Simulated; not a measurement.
Db12+, 93 electrons, occupied as [Rn] 5f7. All-electron calculation, scalar-relativistic Kohn-Sham, PBEsol, spin-polarised, spherical densities, point nucleus; open shells are filled with parallel spins first (spin-orbit coupling, left out, can overturn this in heavy ions). Program: a radial shooting solver on a logarithmic mesh with Libxc functionals.

Radial electron density D(r) = 4 pi r^2 rho(r):

| r (bohr) | D(r) (e/bohr) | spin D(r) |
|---|---|---|
| 0.001487 | 70.75 | -0.000142 |
| 0.001967 | 91.17 | -0.000177 |
| 0.002624 | 114.2 | -0.000213 |
| 0.003472 | 135.9 | -0.000243 |
| 0.00463 | 153.2 | -0.000265 |
| 0.006127 | 160.2 | -0.000289 |
| 0.008171 | 155.0 | -0.000365 |
| 0.01081 | 142.6 | -0.000586 |
| 0.01442 | 136.8 | -0.00111 |
| 0.01908 | 153.5 | -0.00198 |
| 0.02525 | 190.3 | -0.00287 |
| 0.03367 | 215.4 | -0.00173 |
| 0.04455 | 197.9 | 0.0119 |
| 0.05942 | 170.8 | 0.0892 |
| 0.07862 | 191.7 | 0.388 |
| 0.1049 | 210.6 | 1.25 |
| 0.1387 | 162.0 | 2.71 |
| 0.1851 | 142.4 | 3.70 |
| 0.2448 | 160.8 | 2.25 |
| 0.3266 | 106.2 | -0.0215 |
| 0.4321 | 62.43 | 2.79 |
| 0.5763 | 57.40 | 9.76 |
| 0.7625 | 37.92 | 11.0 |
| 1.009 | 21.35 | 5.83 |
| 1.346 | 9.172 | 1.30 |
| 1.78 | 1.758 | 0.0901 |
| 2.375 | 0.09307 | -0.000953 |
| 3.142 | 0.001088 | -0.0000635 |

D(r) has 4 maxima, at r = 0.00628, 0.0345, 0.0992, 0.235 bohr, and minima at 0.0137, 0.0614, 0.171 bohr, inside which lie 1.79, 10.66, 30.25 electrons.

The run behind this needed 0.45 s (wall time) on one thread (processor not recorded).
